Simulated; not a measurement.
Results of a calculation; reference values are marked as such.
Tc, 43 electrons, occupied as [Ar] 3d10 4s2 4p5 4d5 5s2 5p1 (not the ground configuration). Level of theory: scalar-relativistic Kohn-Sham, BLYP, spin-polarised, spherical densities, finite nucleus; open shells are filled with parallel spins first (spin-orbit coupling, left out, can overturn this in heavy ions); Fermi nuclear charge, rms radius 4.4112 fm (a radial shooting solver on a logarithmic mesh with Libxc functionals).

Local quantities along the radius. ELF = 1/(1 + alpha^2) is the electron localisation function; alpha = (tau - tau_W)/tau_unif compares the Pauli kinetic energy density with that of the uniform gas (summed over spins). tau is taken from the large components.

```
   r/bohr * ELF (the largest magnitude, 0.999, reaches the edge; | marks zero)
 0.002885 |                                                      *
 0.003359 |                                                      *
  0.00391 |                                                      *
 0.004516 |                                                      *
 0.005257 |                                                      *
  0.00612 |                                                      *
 0.007124 |                                                      *
 0.008294 |                                                      *
 0.009656 |                                                      *
  0.01115 |                                                      *
  0.01298 |                                                      *
  0.01511 |                                                     *
  0.01759 |                                                     *
  0.02048 |                                                    *
  0.02384 |                                                  *
  0.02754 |                                              *
  0.03206 |                                       *
  0.03732 |                            *
  0.04345 |                    *
  0.05058 |                *
  0.05841 |                 *
    0.068 |                       *
  0.07917 |                                *
  0.09216 |                                      *
   0.1073 |                                         *
   0.1249 |                                        *
   0.1442 |                                  *
   0.1679 |                       *
   0.1955 |               *
   0.2276 |                 *
   0.2649 |                          *
   0.3084 |                                    *
   0.3562 |                                         *
   0.4147 |                                         *
   0.4828 |                                    *
    0.562 |                      *
   0.6543 |           *
   0.7556 |            *
   0.8797 |                          *
    1.024 |                                      *
    1.192 |                                        *
    1.388 |                                   *
    1.616 |                           *
    1.866 |                   *
    2.172 |                *
    2.529 |                  *
    2.944 |                         *
    3.427 |                              *
     3.99 |                                *
    4.608 |                            *
    5.364 |                     *
    6.245 |           *
     7.27 |     *
    8.464 | *
    9.853 |*
    11.38 *
    13.25 *
```

On this mesh the ELF has minima near r = 0.051, 0.20, 0.65, 2.2 bohr, which separate the shells, and maxima near 0.11 (0.77), 0.41 (0.77), 1.2 (0.74), 4.0 (0.59).

The calculation behind this needed 0.23 s of wall time on one thread of Arm Neoverse V2. The host was shared, so the time is rough.
